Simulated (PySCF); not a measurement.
Isomers of C5H10F2Si, one GFN2-xTB conformer each. Single-point energies are computed at PBE0/pcSseg-1 (PySCF, gas phase, no added dispersion term), electronic only.

| SMILES | GFN2-xTB relative energy (kcal/mol) |
| --- | --- |
| CCC1C[Si](F)(F)C1 | 0.0 |
| FC(F)[C@H]1CC[SiH2]C1 | 56.1 |
| C/C(CF)=C(/[SiH3])CF | 77.3 |
| FC(F)[C@@H]1CCC[SiH2]1 | 55.0 |

Conformers: `[CH3:1][CH2:2][CH:3]1[CH2:4][Si:5]([F:6])([F:7])[CH2:8]1` with C1–C2–C3–C4 -69°; `[F:1][CH:2]([F:3])[C@H:4]1[CH2:5][CH2:6][SiH2:7][CH2:8]1` with F1–C2–C4–C5 178°, C2–C4–C5–C6 174°, C4–C5–C6–Si7 -38°, C5–C6–Si7–C8 13°, C6–Si7–C8–C4 14°; `[CH3:1]/[C:2]([CH2:3][F:4])=[C:5](/[SiH3:6])[CH2:7][F:8]` with C1–C2–C3–F4 59°, C2–C5–C7–F8 165°; `[F:1][CH:2]([F:3])[C@@H:4]1[CH2:5][CH2:6][CH2:7][SiH2:8]1` with F1–C2–C4–C5 66°, C2–C4–C5–C6 -162°, C4–C5–C6–C7 51°, C5–C6–C7–Si8 -38°, C6–C7–Si8–C4 13°.

Problem. What does PBE0/pcSseg-1 give for the same structures?

Solution. 
| SMILES | PBE0/pcSseg-1 E (Eh) | PBE0/pcSseg-1 (kcal/mol) | GFN2-xTB (kcal/mol) | point group |
| --- | --- | --- | --- | --- |
| CCC1C[Si](F)(F)C1 | -685.25174 | 0.0 | 0.0 | C1 |
| FC(F)[C@H]1CC[SiH2]C1 | -685.14393 | 67.7 | 56.1 | C1 |
| FC(F)[C@@H]1CCC[SiH2]1 | -685.14225 | 68.7 | 55.0 | C1 |
| C/C(CF)=C(/[SiH3])CF | -685.08291 | 105.9 | 77.3 | C1 |

Both levels put the same isomer lowest; measured from each level's own lowest isomer, the values differ by up to 28.6 kcal/mol (C/C(CF)=C(/[SiH3])CF: 77.3 against 105.9). As drawn, the lowest has a four-membered ring and an Si–F bond, which the highest lacks; the highest has a C=C bond outside aromatic rings, which the lowest lacks. Neighbours under 2.5 kcal/mol apart (FC(F)[C@H]1CC[SiH2]C1 and FC(F)[C@@H]1CCC[SiH2]1) can change places with a better method, another conformer or zero-point energy.

Problem. Which frontier levels, dipoles and rotational constants go with these structures?

Solution. 
```json
{"SMILES": "CCC1C[Si](F)(F)C1", "HOMO (eV, PBE0/pcSseg-1)": "-8.31", "LUMO (eV)": "0.88", "dipole (D)": "2.77", "A, B, C (MHz)": "3811, 861.4, 845.2"}
{"SMILES": "FC(F)[C@H]1CC[SiH2]C1", "HOMO (eV, PBE0/pcSseg-1)": "-8.51", "LUMO (eV)": "0.74", "dipole (D)": "2.17", "A, B, C (MHz)": "3436, 998.0, 813.7"}
{"SMILES": "FC(F)[C@@H]1CCC[SiH2]1", "HOMO (eV, PBE0/pcSseg-1)": "-8.37", "LUMO (eV)": "0.88", "dipole (D)": "2.47", "A, B, C (MHz)": "2886, 1196, 1035"}
{"SMILES": "C/C(CF)=C(/[SiH3])CF", "HOMO (eV, PBE0/pcSseg-1)": "-7.51", "LUMO (eV)": "-0.74", "dipole (D)": "1.65", "A, B, C (MHz)": "2350, 1050, 763.0"}
```

Run times: 4 timed runs behind this (PBE0/pcSseg-1 NMR shielding; inputs of 18 atoms) took 24 to 49 s of wall time each, on one thread of Arm Neoverse V1 or Arm Neoverse V2 (where recorded). Some hosts were shared with other jobs, which can slow a run.
